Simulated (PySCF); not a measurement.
Changes within a family of molecules, several properties at once.

PySCF, wB97X-D/def2-SVPD, density fitting, gas phase; each molecule at its own PBE0-D3(BJ)/def2-SVP geometry, one conformer. Singlet excitations by full TDDFT with frozen cores, triplets by Tamm–Dancoff TDDFT and ionisation energies by ΔSCF, from the lowest of the holes tried. 

Torsions of the conformers computed, which needn't be the lowest (atom-mapped SMILES):
- `[H]/[N:6]=[CH:5]\[AlH2-:4][S+:2]([CH3:1])[CH3:3]`: C1–S2–Al4–C5 51°, S2–Al4–C5–N6 -86°
- `[CH3:1][S+:2]([CH3:3])[AlH2-:4][Br:5]`: C1–S2–Al4–Br5 -166°
- `[CH3:1][S+:2]([CH3:3])[AlH2-:4][O:5][CH:6]([F:7])[F:8]`: C1–S2–Al4–O5 -179°, S2–Al4–O5–C6 44°, Al4–O5–C6–F7 -67°
- `[CH3:1][S+:2]([CH3:3])[AlH2-:4][CH2:5][SiH3:6]`: C1–S2–Al4–C5 87°, S2–Al4–C5–Si6 -41°
- `[CH3:1][S+:2]([CH3:3])[AlH2-:4][C:5]([Cl:6])([Cl:7])[Cl:8]`: C1–S2–Al4–C5 -78°, S2–Al4–C5–Cl6 67°
- `[CH3:1][S+:2]([CH3:3])[AlH2-:4][NH:5][SiH3:6]`: C1–S2–Al4–N5 60°, S2–Al4–N5–Si6 83°
- `[CH3:1][S+:2]([CH3:3])[AlH2-:4][C:5]([CH3:6])([CH3:7])[CH3:8]`: C1–S2–Al4–C5 -168°, S2–Al4–C5–C6 -168°

Reference: `[H]/N=[CH]\[AlH2-][S+](C)C`, with HOMO energy -8.18 eV, LUMO energy 0.92 eV, lowest singlet excitation 3.82 eV, lowest triplet excitation 3.07 eV, mean polarisability 95.8 au, dipole moment 4.65 D and vertical ionisation energy 8.50 eV.

Changes against it:

```csv
molecule,Δ HOMO energy (eV),Δ LUMO energy (eV),Δ lowest singlet excitation (eV),Δ lowest triplet excitation (eV),Δ mean polarisability (au),Δ dipole moment (D),Δ vertical ionisation energy (eV)
C[S+](C)[AlH2-][CH2][SiH3],-1.05,+0.69,+2.68,+2.99,+21.9,-0.84,+0.80
C[S+](C)[AlH2-][C](Cl)(Cl)Cl,-1.17,+0.13,+1.77,+2.03,+32.7,+1.58,+0.93
C[S+](C)[AlH2-][NH][SiH3],-0.50,+0.57,+2.10,+2.64,+16.1,+0.30,+0.25
C[S+](C)[AlH2-][C](C)(C)C,+0.06,+0.72,+2.11,+2.65,+32.2,-0.20,-0.42
```

Rows whose labels were lost:

```json
{"row": "P", "Δ HOMO energy (eV)": "-1.56", "Δ LUMO energy (eV)": "+0.58", "Δ lowest singlet excitation (eV)": "+2.86", "Δ lowest triplet excitation (eV)": "+3.15", "Δ mean polarisability (au)": "-4.1", "Δ dipole moment (D)": "-0.58", "Δ vertical ionisation energy (eV)": "+1.55"}
{"row": "Q", "Δ HOMO energy (eV)": "-1.14", "Δ LUMO energy (eV)": "+0.37", "Δ lowest singlet excitation (eV)": "+2.67", "Δ lowest triplet excitation (eV)": "+3.07", "Δ mean polarisability (au)": "+2.1", "Δ dipole moment (D)": "+1.18", "Δ vertical ionisation energy (eV)": "+1.15"}
```

Q: Which row belongs to which of `C[S+](C)[AlH2-][Br]` and `C[S+](C)[AlH2-][O]C(F)F`?

A: P = `C[S+](C)[AlH2-][O]C(F)F` and Q = `C[S+](C)[AlH2-][Br]`. P and Q are told apart most clearly by the dipole moment (-0.58 against +1.18 D).

Q: Which row has the smallest HOMO–LUMO gap and which the largest, and does the HOMO or the LUMO shift more there?

A: Smallest, counted from the reference: `C[S+](C)[AlH2-][C](C)(C)C`, +0.66 eV (HOMO +0.06, LUMO +0.72), the larger shift being that of the LUMO. Largest: P, +2.14 eV (HOMO -1.56, LUMO +0.58), the larger shift being that of the HOMO. The gap of the reference itself lies below all of them.

Time and hardware: 7 timed runs behind this (TDDFT wB97X-D/def2-SVPD; inputs of 13 to 25 atoms) took 70 s to 8.4 min of wall time each (median 3.6 min), on one thread of Arm Neoverse V1 or Arm Neoverse V2. The hosts were shared, so the times are rough.
